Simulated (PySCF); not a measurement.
Two-component Hartree-Fock for Np(53+) (neptunium, charge +53)

Start: [Kr] 4d4; 4d3/2 filled at m_j = -3/2, -1/2, +1/2, +3/2. Calculated with PySCF 2.14 in an uncontracted even-tempered set (16 s from 8.3 bohr⁻², ratio 2.8; 14 p from 11 bohr⁻², ratio 2.8; 9 d from 11 bohr⁻², ratio 2.8; 3 f from 41 bohr⁻², ratio 3): generalised Hartree-Fock with the X2C-1e Hamiltonian and a Gaussian nucleus; one run each with spin-orbit coupling (SO) switched off, then screened by Boettger's factors.

```json
{"spinor shell": "1s1/2", "electrons": "2", "ε, spin-free (eV)": "-122245.8", "ε, screened SO (eV)": "-122154.2", "weight of nominal j (screened SO)": "1.000", "rms radius, screened SO (bohr)": "0.0150"}
{"spinor shell": "2s1/2", "electrons": "2", "ε, spin-free (eV)": "-25415.0", "ε, screened SO (eV)": "-25382.1", "weight of nominal j (screened SO)": "1.000", "rms radius, screened SO (bohr)": "0.0609"}
{"spinor shell": "2p1/2", "electrons": "2", "ε, spin-free (eV)": "-21583.6", "ε, screened SO (eV)": "-24570.0", "weight of nominal j (screened SO)": "1.000", "rms radius, screened SO (bohr)": "0.0509"}
{"spinor shell": "2p3/2", "electrons": "4", "ε, spin-free (eV)": "-21583.6", "ε, screened SO (eV)": "-20519.6", "weight of nominal j (screened SO)": "1.000", "rms radius, screened SO (bohr)": "0.0606"}
{"spinor shell": "3s1/2", "electrons": "2", "ε, spin-free (eV)": "-8535.7", "ε, screened SO (eV)": "-8522.3", "weight of nominal j (screened SO)": "1.000", "rms radius, screened SO (bohr)": "0.154"}
{"spinor shell": "3p1/2", "electrons": "2", "ε, spin-free (eV)": "-7449.3", "ε, screened SO (eV)": "-8159.7", "weight of nominal j (screened SO)": "1.000", "rms radius, screened SO (bohr)": "0.146"}
{"spinor shell": "3p3/2", "electrons": "4", "ε, spin-free (eV)": "-7449.3", "ε, screened SO (eV)": "-7183.6", "weight of nominal j (screened SO)": "1.000", "rms radius, screened SO (bohr)": "0.164"}
{"spinor shell": "3d3/2", "electrons": "4", "ε, spin-free (eV)": "-6518.9", "ε, screened SO (eV)": "-6635.5", "weight of nominal j (screened SO)": "1.000", "rms radius, screened SO (bohr)": "0.142"}
{"spinor shell": "3d5/2", "electrons": "6", "ε, spin-free (eV)": "-6518.9", "ε, screened SO (eV)": "-6428.2", "weight of nominal j (screened SO)": "1.000", "rms radius, screened SO (bohr)": "0.147"}
{"spinor shell": "4s1/2", "electrons": "2", "ε, spin-free (eV)": "-3896.0", "ε, screened SO (eV)": "-3890.5", "weight of nominal j (screened SO)": "1.000", "rms radius, screened SO (bohr)": "0.321"}
{"spinor shell": "4p1/2", "electrons": "2", "ε, spin-free (eV)": "-3500.2", "ε, screened SO (eV)": "-3744.5", "weight of nominal j (screened SO)": "1.000", "rms radius, screened SO (bohr)": "0.316"}
{"spinor shell": "4p3/2", "electrons": "4", "ε, spin-free (eV)": "-3500.2", "ε, screened SO (eV)": "-3406.0", "weight of nominal j (screened SO)": "1.000", "rms radius, screened SO (bohr)": "0.346"}
{"spinor shell": "4d3/2", "electrons": "4", "ε, spin-free (eV)": "-3154.8", "ε, screened SO (eV)": "-3184.2", "weight of nominal j (screened SO)": "1.000", "rms radius, screened SO (bohr)": "0.328"}
```

```
   quantity     spin-free   screened SO
E (hartree)  -26641.26954  -26737.91708
        M_J             0             0
       ⟨J²⟩         4.001         0.000
       ⟨L²⟩         6.000         2.632
       ⟨S²⟩         6.000         2.632
```

Breit and QED terms are absent; they matter most for the inner s and p1/2 levels.

Densities and radii are taken from the X2C orbitals without a picture-change correction, which distorts them close to the nucleus.

Without spin-orbit coupling the j labels of p, d and f shells carry no meaning; the spin-free column gives the mean over the occupied spinors of each nl shell, and its ⟨J²⟩ belongs to a mixture of degenerate components.

Of two timed runs behind this, the shorter needed 8.9 s of wall time and the longer 22 s, on one thread of Arm Neoverse N1. The hosts were shared with other jobs. Work shared with other runs, such as the integrals, isn't counted.
